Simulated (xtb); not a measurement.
xtb input (GFN2-xTB):

```bash
xtb mol.xyz --gfn 2 --sp --chrg 0 --uhf 1
```
mol.xyz:
```
4

C     -0.97869676    -0.02312708    -0.11952143
F     -1.53614924    -0.66730619     0.88977126
F     -1.44889541     1.20920506    -0.18780349
Br     0.93535950    -0.13538078    -0.16001661
```

End of the output:

```
         :::::::::::::::::::::::::::::::::::::::::::::::::::::
         ::                     SUMMARY                     ::
         :::::::::::::::::::::::::::::::::::::::::::::::::::::
         :: total energy             -15.601570354212 Eh    ::
         :: gradient norm              0.016610382257 Eh/a0 ::
         :: HOMO-LUMO gap              4.163016319053 eV    ::
         ::.................................................::
         :: SCC energy               -15.632639689617 Eh    ::
         :: -> isotropic ES            0.016857946040 Eh    ::
         :: -> anisotropic ES          0.002916800302 Eh    ::
         :: -> anisotropic XC         -0.009429724917 Eh    ::
         :: -> dispersion             -0.001731529834 Eh    ::
         :: repulsion energy           0.031069335406 Eh    ::
         :: add. restraining           0.000000000000 Eh    ::
         :: total charge              -0.000000000000 e     ::
         :::::::::::::::::::::::::::::::::::::::::::::::::::::

           -------------------------------------------------
          |                Property Printout                |
           -------------------------------------------------

    * Orbital Energies and Occupations

         #    Occupation            Energy/Eh            Energy/eV
      -------------------------------------------------------------
         1        2.0000           -0.8998751             -24.4868
         2        2.0000           -0.8906617             -24.2361
         3        2.0000           -0.8832250             -24.0338
         4        2.0000           -0.6704277             -18.2433
         5        2.0000           -0.6308591             -17.1665
         6        2.0000           -0.6199684             -16.8702
         7        2.0000           -0.6122073             -16.6590
         8        2.0000           -0.5687192             -15.4756
         9        2.0000           -0.5599266             -15.2364
        10        2.0000           -0.5365475             -14.6002
        11        2.0000           -0.4810925             -13.0912
        12        2.0000           -0.4695731             -12.7777
Note: The following floating-point exceptions are signalling: IEEE_DENORMAL
normal termination of xtb
        13        1.0000           -0.4036518             -10.9839 (HOMO)
        14                         -0.2506637              -6.8209 (LUMO)
        15                         -0.0379078              -1.0315
        16                         -0.0151199              -0.4114
        17                         -0.0108574              -0.2954
        18                         -0.0053470              -0.1455
        19                          0.1345804               3.6621
        20                          0.1612816               4.3887
        21                          0.3708734              10.0920
      -------------------------------------------------------------
                  HL-Gap            0.1529880 Eh            4.1630 eV
             Fermi-level           -0.3818851 Eh          -10.3916 eV

     #   Z          covCN         q      C6AA      α(0)
     1   6 C        2.485     0.295    22.187     7.692
     2   9 F        0.830    -0.134    10.575     3.842
     3   9 F        0.830    -0.134    10.575     3.842
     4  35 Br       1.004    -0.026   185.701    21.972

 Mol. C6AA /au·bohr⁶  :        606.744447
 Mol. C8AA /au·bohr⁸  :      25473.829518
 Mol. α(0) /au        :         37.347346

Wiberg/Mayer (AO) data.
largest (>0.10) Wiberg bond orders for each atom

 ---------------------------------------------------------------------------
     #   Z sym  total        # sym  WBO       # sym  WBO       # sym  WBO
 ---------------------------------------------------------------------------
     1   6 C    3.333 --     4 Br   1.166     3 F    1.084     2 F    1.084
     2   9 F    1.231 --     1 C    1.084
     3   9 F    1.231 --     1 C    1.084
     4  35 Br   1.338 --     1 C    1.166
 ---------------------------------------------------------------------------

Topologies differ in total number of bonds
Writing topology from bond orders to xtbtopo.mol

molecular dipole:
                 x           y           z       tot (Debye)
 q only:        0.166      -0.144      -0.237
   full:       -0.159      -0.071      -0.137       0.564
molecular quadrupole (traceless):
                xx          xy          yy          xz          yz          zz
 q only:       -0.562       0.576      -0.118       0.993       0.592       0.680
  q+dip:       -1.955       0.978       0.142       1.590       1.282       1.813
   full:       -1.341       0.940      -0.153       1.595       1.263       1.494

           -------------------------------------------------
          | TOTAL ENERGY              -15.601570354212 Eh   |
          | GRADIENT NORM               0.016610382257 Eh/α |
          | HOMO-LUMO GAP               4.163016319053 eV   |
           -------------------------------------------------

------------------------------------------------------------------------
------------------------------------------------------------------------
 total:
 SCF:
```
